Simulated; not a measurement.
Results of a calculation; reference values are marked as such.
Kinetic energies: the exact non-interacting value of the Kohn-Sham orbitals and orbital-free approximations, as 100 (|E| - |E exact|)/|E exact|, negative where the magnitude is too small. Species: Mc [Rn] 5f14 6d10 7s2 7p3; B3+ [He]; Zn2+ [Ar] 3d10. Level of theory: non-relativistic Kohn-Sham, PBE, spin-polarised, spherical densities, point nucleus (a radial shooting solver on a logarithmic mesh with Libxc functionals). Every spin shell is full or empty, so the densities are truly spherical. Functionals are evaluated on that one density, not self-consistently.

| functional | Mc | B3+ | Zn2+ |
|---|---|---|---|
| exact (hartree) | 43582.6 | 21.9369 | 1776.95 |
| Thomas-Fermi | -4.10 | -9.15 | -6.35 |
| von Weizsacker | -68.68 | 0.00 | -50.62 |
| TF + vW | +27.22 | +90.85 | +43.03 |
| TF + vW/9 | -0.62 | +1.96 | -0.87 |
| TF + vW/5 | +2.16 | +10.85 | +3.52 |
| LC94 | +0.04 | +1.52 | -0.11 |
| APBEK | +0.05 | +1.40 | -0.02 |
| revAPBEK | +0.16 | +2.29 | +0.22 |
| Perdew 92 | -0.62 | +1.98 | -0.86 |
| Thakkar | -0.87 | +1.76 | -0.55 |
| Pearson | -0.74 | -3.01 | -1.30 |
| LKT | +13.89 | +61.51 | +23.38 |
| PG1 | +10.79 | +54.06 | +18.52 |
| DePristo-Kress | -0.21 | +2.00 | -0.20 |
| Ernzerhof | -0.45 | +5.66 | -0.48 |

Cost: 3 timed runs behind this took 0.07 to 0.41 s of wall time each, on one thread (processor not recorded).
